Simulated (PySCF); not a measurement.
Simulated characterisation data

Level of theory: spin–spin couplings from B3LYP/pcJ-1 (spin–dipole term left out of most H,H and C,H couplings), geometry from GFN2-xTB, NMR shieldings at PBE0/pcSseg-1/GIAO, in PySCF 2.14.0 with density-fitted response routines (single conformer, isolated molecule, equivalent nuclei averaged, non-relativistic).

Chemical shifts δ = σref − σ; TMS for ¹H (σref 31.72) and ¹³C (σref 186.93), all at this level. Multiplet labels drop J under 1 Hz and among equivalent protons, and merge close values. Unscaled 3J(H,H) run several per cent high. Splittings of carbon signals by F and P are missing where no couplings were computed. Where no couplings were computed, multiplicities follow the n + 1 count of equivalent neighbours, and m marks all less simple cases (inequivalent or close neighbours, rings, F or P nearby). Vicinal couplings that depend on rotamer populations or ring flexing (ring, CH–CH, X–H and H–F types) are those of the one conformer. One-bond C–F couplings are unscaled and too large by tens of Hz. Shifts are as computed. Against solution values, carbons near 30 ppm lie about +3 ppm off and those near 130 ppm about +5 ppm. Of 1309 compounds with measured shifts, 239 miss one by over three times the rms of a fit or turn the order of signals round; such compounds aren't used in these exercises.

**1.** `InChI=1S/C5H9F/c1-4(2)5(3)6/h4H,3H2,1-2H3`. ¹H NMR (400 MHz, computed): δ 4.65 (ddd, J = 16.9, 3.8, 1.1 Hz, 1H), 4.45 (dd, J = 45.2, 3.8 Hz, 1H), 2.34 (d of sept of d, J = 24.8, 7.2, 1.1 Hz, 1H), 1.21 (d, J = 7.2 Hz, 6H). ¹³C{¹H} NMR (computed): δ 182.7 (C, d, J = 329.6 Hz), 93.3 (CH2, d, J = 22.1 Hz), 38.2 (CH, d, J = 23.4 Hz), 22.1 (CH3).

**2.** `C/C=C\[SiH](OC)OC`, C5H12O2Si. ¹H NMR (400 MHz, computed): δ 6.82 (m, 1H), 5.59 (m, 1H), 4.86 (d, 1H), 3.88 (s, 6H), 1.98 (d, 3H). ¹³C{¹H} NMR (computed): δ 158.4 (CH), 131.7 (CH), 51.9 (CH3), 23.7 (CH3).

**3.** SMILES C1C=C(CF)C=C(C=C)C1, C9H11F. ¹H NMR (400 MHz, computed): δ 6.66 (m, 1H), 6.27 (m, 1H), 5.74 (m, 1H), 5.60 (m, 1H), 5.48 (m, 1H), 5.25 (m, 2H), 2.39 (m, 2H), 2.34 (m, 2H). ¹³C{¹H} NMR (computed): δ 146.3 (CH), 143.9 (C), 140.8 (C), 129.1 (CH), 127.5 (CH), 119.2 (CH2), 87.2 (CH2), 26.3 (CH2), 25.2 (CH2).

**4.** `C#C/C(F)=C/[C@H](C)C(=C)C`, C9H11F. ¹H NMR (400 MHz, computed): δ 5.22 (br s, 1H), 5.19 (m, 1H), 5.02 (br s, 1H), 3.38 (m, 1H), 2.84 (s, 1H), 1.92 (s, 3H), 1.23 (d, 3H). ¹³C{¹H} NMR (computed): δ 157.5 (C), 150.8 (C), 136.3 (CH), 114.6 (CH2), 90.3 (CH), 80.7 (C), 40.1 (CH), 26.8 (CH3), 20.4 (CH3).

Wall time of the runs: PBE0/pcSseg-1 NMR shielding (4 runs, 15 to 21 atoms), 14 s to 1.7 min each; B3LYP/pcJ-1 indirect spin-spin coupling (15 atoms), 45 s. They ran on one thread of various Arm Neoverse processors. This isn't a like-for-like benchmark. The hosts were shared, so the times are rough.
